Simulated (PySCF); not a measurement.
C₃H₇NO, triplet, geometry from GFN2-xTB (a higher spin typed on purpose: for a closed-shell molecule this is an excited state); PySCF with PBE0/6-31G, IEF-PCM(acetonitrile).

The PySCF input:
```python
from pyscf import gto, scf, dft, solvent

mol = gto.M(
    atom='''
C     1.437448   -0.225323    0.400073
N     0.006154   -0.330600    0.240137
C    -0.500460   -1.661440    0.076543
C    -0.654983    0.699277   -0.494110
O    -0.605418    1.940523   -0.186744
H     1.682932    0.820164    0.578118
H     1.741413   -0.824272    1.260161
H     1.989596   -0.582230   -0.478947
H    -1.583622   -1.622215   -0.018832
H    -0.080716   -2.170282   -0.801770
H    -0.237339   -2.248661    0.958460
H    -0.404022    0.542430   -1.579227
''',
    basis='6-31g',
    charge=0,
    spin=2,
    verbose=3,
)

mf = dft.UKS(mol)
mf.xc = 'pbe0'
mf = mf.PCM()
mf.with_solvent.method = 'IEF-PCM'
mf.with_solvent.eps = 35.688
mf.with_solvent.vdw_scale = 1.4
mf.kernel()
```

### Question
Predict the main parts of the log of this PySCF run.

### Answer

```
WARN: PCM is an experimental feature. It is still in testing.
Features and APIs may be changed in the future.

converged SCF energy = -247.994101888391  <S^2> = 2.0079651  2S+1 = 3.0053054
```
